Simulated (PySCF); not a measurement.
Molecule: SMILES C1(Cl)=NC=CC=C1F, C$_{5}$H$_{3}$ClFN.

Geometry (Å), atoms numbered from 1 in this order:
```xyz
11

F     2.8555    1.5270   -0.0745
C     1.9219    0.5936   -0.1183
C     0.5820    0.9401   -0.1642
C    -0.3653   -0.0818   -0.2123
C     0.0835   -1.3992   -0.2108
N     1.3749   -1.7222   -0.1646
C     2.2698   -0.7653   -0.1200
Cl    3.9450   -1.1861   -0.0626
H     0.3045    1.9963   -0.1620
H    -1.4323    0.1451   -0.2500
H    -0.6250   -2.2327   -0.2484
```

Spin–spin couplings on one PBE0-D3(BJ)/def2-SVP geometry, PySCF 2.14.0 with density-fitted response routines, gas phase, non-relativistic, equivalent pairs averaged (spin–dipole term only in couplings to heteroatoms); isotopes $^{19}$F, $^{13}$C, $^{1}$H; functional B3LYP.

Problem. How do the couplings (Hz) change with the basis set? Times are CPU seconds on shared hosts with different chips, so compare them loosely. Far from the basis limit: pcJ-0, 6-31G*, def2-TZVP, cc-pVTZ.

Solution. 
```
basis set  functions  $^{1}J$(F1,C2)  $^{1}J$(C5,H11)  $^{1}J$(C4,H10)  $^{1}J$(C3,H9)  $^{1}J$(C2,C3)  $^{1}J$(C2,C7)  $^{1}J$(C3,C4)  core-s
    pcJ-0        117          -418.9            173.2            158.9           157.4            59.7            59.5            47.7      25
   6-31G*        122          -197.6            184.2            163.5           166.7            94.8            98.8            81.6      30
    pcJ-1        250          -332.6            192.6            174.1           172.1            75.9            85.2            61.3      55
def2-TZVP        272          -362.4            183.3            165.2           162.8            76.0            86.4            60.3      98
  cc-pVTZ        286          -327.2            173.1            156.4           154.9            80.2            95.2            61.9     100
```

The Fermi-contact term samples the wavefunction at the nucleus, which is why sets with added tight s functions (names with J) are made for couplings.

Hardware for the timed runs behind this: one thread of Arm Neoverse V1 (where recorded). Some machines were shared with other jobs.
